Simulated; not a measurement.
An input meant for Mn2F4⁻, that is Mn2(F)4 with one electron more (charge -1, doublet; atoms displaced at random, 0.15 Å in each coordinate).

```yaml
crystal:
  periodic: [false, false, false]
  atoms:
    - {symbol: Mn, position_ang: [0.533381, -0.379042, -0.716413]}
    - {symbol: F, position_ang: [0.756889, -0.489628, -1.927406]}
    - {symbol: F, position_ang: [0.087846, 0.613680, -0.421223]}
    - {symbol: Mn, position_ang: [-0.254058, 0.401046, 0.726703]}
    - {symbol: F, position_ang: [-1.216389, 0.879195, 2.098972]}
    - {symbol: F, position_ang: [0.025925, -0.810684, 0.311293]}
basis:
  gaussian: {orbitals: aug-cc-pVDZ}
total_charge: -1
magnetization: {spin_polarized: true, initial_magnetization: 1}
hamiltonian: {xc: {name: RPBE}, dispersion: d4}
scf: {omitted_lower_state_checks: [starts]}
output: {forces: true}
```

```sh
$ dft run in.yaml --threads 4 --pin off --events-out ev --progress --plain --max-ram 8704MiB
```

It prints (some lines left out):

```
Functional definition: RPBE
1816 factors; their error is unknown
mean field evaluation 1: about -73414.2336 eV, gradient 1.0e2 eV
mean field evaluation 2: about -72290.0971 eV, gradient 3.5e2 eV
mean field evaluation 4: about -73276.2771 eV, gradient 2.3e2 eV
mean field evaluation 8: about -73441.1726 eV, gradient 1.2e0 eV
mean field evaluation 16: about -73441.2152 eV, gradient 2.0e-3 eV
mean field -73441.21523221 eV, -2698.9148795402 hartree, gradient 2.7e-6 eV, S^2 1.021349; 0 other end points of the search recorded, 0 dependent functions left out
reference -73441.21527741 eV, -2698.9148812013 hartree; 44, 43 occupied and 166, 167 virtual orbitals, 1816 factors
Total energy: -73441.86323814 eV, -2698.9386933188 hartree
Atom 0 at     0.533381    -0.379042    -0.716413 Å, force    66.497301   -63.068829   -32.054581 eV/Å
Atom 1 at     0.756889    -0.489628    -1.927406 Å, force    12.140257    -7.401971   -66.945860 eV/Å
Atom 2 at     0.087846     0.613680    -0.421223 Å, force   -22.799921   105.377421   -38.161817 eV/Å
Atom 3 at    -0.254058     0.401046     0.726703 Å, force   -31.820267    33.810447    86.500493 eV/Å
Atom 4 at    -1.216389     0.879195     2.098972 Å, force    -1.809176     0.912018     2.806411 eV/Å
Atom 5 at     0.025925    -0.810684     0.311293 Å, force   -22.208193   -69.629085    47.855354 eV/Å
Dipole moment:     0.425867     0.406551     0.385581 e Å
Checks for a lower state left out: starts
```

In this input the geometry is squeezed to about two thirds of its size. The calculation finished and met its thresholds. The result belongs to that input, not to the species as meant.

The charge -1 doublet is spin-contaminated (final ⟨S²⟩ up to 1.02, 0.75 for a pure state).

The calculation behind this (6 atoms in its input) needed 33 s (wall time) on 4 threads of Arm Neoverse V1. The host was shared with other jobs. The program was a development build.
